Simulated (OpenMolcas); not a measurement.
A run on Rn III.

```
Program             : OpenMolcas
Method              : SS-RASPT2, IPEA 0.25 Eh, imaginary shift 0.1 Eh (closed shells correlated: 6s)
Basis               : ANO-R3 [9s8p6d3f3g2h]
Scalar Hamiltonian  : X2C, finite nucleus
Active space        : 4 electrons in 9 orbitals (RAS2 6p; RAS3 6d 7s, at most 1 electron)
State averaging     : 2S+1 = 3 even, 3 roots; 2S+1 = 1 even, 6 roots; 2S+1 = 5 odd, 6 roots; 2S+1 = 3 odd, 54 roots; 2S+1 = 1 odd, 48 roots
Spin-orbit coupling : state interaction with AMFI integrals over the reference wave functions, term energies averaged over their components
```

First CASPT2 step and the start of its output:

```
&CASPT2
Multistate=3 1 2 3
Frozen=20 19
IPEA=0.25
Imaginary=0.1
MaxIter=60
WThr=0.0 0.3 0.05
PrWF=0.5
NoMix
```

```
--- CASPT2 ---
Orbital specifications:
      -----------------------

      Symmetry species                           1   2
                                                ag  au
      Frozen orbitals                           20  19
      Inactive orbitals                          1   0
      Active orbitals                            6   3
      Secondary orbitals                        39  45
      Deleted orbitals                           0   0
      Number of basis functions                 66  67
Type of calculation                        MS-CASPT2
      Fock operator                              state-specific
      IPEA shift                                 0.25
      Real shift                                 0.00
      Imaginary shift                            0.10
      The input orbitals will be transformed to quasi-canonical
Reference energy:      -23555.2774829252
      E2 (Non-variational):      -0.0624585453
      Shift correction:          -0.0000738801
      E2 (Variational):          -0.0625324254
      Total energy:          -23555.3400153505
      Residual norm:              0.0000005416
      Reference weight:           0.98108
      Contributions to the CASPT2 correlation energy
      Active & Virtual Only:         -0.0166051572
      One Inactive Excited:          -0.0388994906
      Two Inactive Excited:          -0.0069538975
Reference energy:      -23555.2774829252
      E2 (Non-variational):      -0.0624585453
      Shift correction:          -0.0000738801
      E2 (Variational):          -0.0625324254
      Total energy:          -23555.3400153505
      Residual norm:              0.0000005416
      Reference weight:           0.98108
      Contributions to the CASPT2 correlation energy
      Active & Virtual Only:         -0.0166051572
...
```

Over all roots the printed reference weights run from 0.72 to 0.98, and roots that are degenerate in the reference spread by up to 91 cm-1.

**Question.** Did the run give usable levels, and if not, why?

**Answer.** No. The equations converged, but the reference weight falls to 0.72 for at least one root against 0.98 for the best. A drop of that size marks an intruder state, so the energies of such roots and the levels built on them can't be trusted.

Run time: the OpenMolcas run behind this needed 4.4 min on one thread (processor not recorded). The command was `OMP_NUM_THREADS=1 MOLCAS_MEM=1689 MOLCAS_PROJECT=a pymolcas a.inp > a.log`.
